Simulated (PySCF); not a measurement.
A PySCF script (with the pyscf-properties extension) for the NMR shieldings of SMILES C[SiH2][C@@H](B(F)F)C1CC1, C5H11BF2Si, on a GFN2-xTB geometry:

```python
import basis_set_exchange as bse
import numpy as np
from pyscf import gto, dft
from pyscf.prop import nmr

atoms = """
C     3.000713    0.066953    0.233511
Si    1.401960   -0.394252   -0.674190
C    -0.114579    0.389552    0.238916
B     0.053244    1.932063    0.176424
F     0.824185    2.609217    1.017044
F    -0.465182    2.690045   -0.777091
C    -1.393928   -0.129242   -0.386234
C    -1.886138   -1.505567   -0.059147
C    -2.622223   -0.304125    0.455537
H     3.871665   -0.308599   -0.294120
H     3.106319    1.144471    0.324037
H     3.024301   -0.347428    1.237827
H     1.422738    0.078422   -2.064281
H     1.174105   -1.844405   -0.650812
H    -0.056720    0.042972    1.273893
H    -1.547948    0.219046   -1.400093
H    -1.319731   -2.090817    0.649268
H    -2.343539   -2.094736   -0.839170
H    -2.551215   -0.077894    1.509172
H    -3.583175   -0.064997    0.026474
"""
names = dict.fromkeys(["C", "Si", "B", "F", "H"], "pcSseg-1")
basis = {el: gto.basis.parse(bse.get_basis(n, elements=[el], fmt="nwchem")) for el, n in names.items()}
mol = gto.M(atom=atoms, basis=basis, charge=0, verbose=0)
mf = dft.RKS(mol, xc="PBE0")
mf.grids.level = 2
mf.grids.alignment = dft.numint.BLKSIZE   # the property module wants whole blocks of grid points
mf.conv_tol = 1e-9
mf.kernel()

calc = nmr.RKS(mf)   # GIAO
C = mf.mo_coeff
Co = C[:, mf.mo_occ > 0]
resp = mf.gen_response(singlet=True, hermi=2)
def vind(x):   # induced exchange potential for any number of trial vectors
    d = np.einsum("pi,xij,qj->xpq", C, 2 * x.reshape(-1, C.shape[1], Co.shape[1]), Co, optimize=True)
    return np.einsum("xpq,pi,qj->xij", resp(d - d.transpose(0, 2, 1)), C, Co, optimize=True).ravel()
mo1, _ = nmr.rhf.solve_mo1(calc, with_cphf=vind)
sigma = calc.kernel(mo1)
for i, s in enumerate(sigma):   # ppm
    print("%2d %-2s %9.2f" % (i, mol.atom_pure_symbol(i), np.trace(s) / 3))
```

Q: What are the results?

A: 
```
 0 C     193.49
 1 Si    386.95
 2 C     163.83
 3 B      70.94
 4 F     243.05
 5 F     248.71
 6 C     176.99
 7 C     178.29
 8 C     176.54
 9 H      31.60
10 H      31.37
11 H      31.55
12 H      27.48
13 H      27.34
14 H      31.87
15 H      30.86
16 H      31.75
17 H      31.12
18 H      31.73
19 H      31.08
```

These numbers come from an equivalent density-fitted implementation of the same equations, which agrees with the script to about 0.01 ppm for H and up to a few tenths of a ppm for heavy atoms, so last digits may differ.

Size and cost of the density-fitted run: 215 basis functions, 73 s wall time on 1 thread of an Arm Neoverse N1, shared host; peak memory 1 GiB.
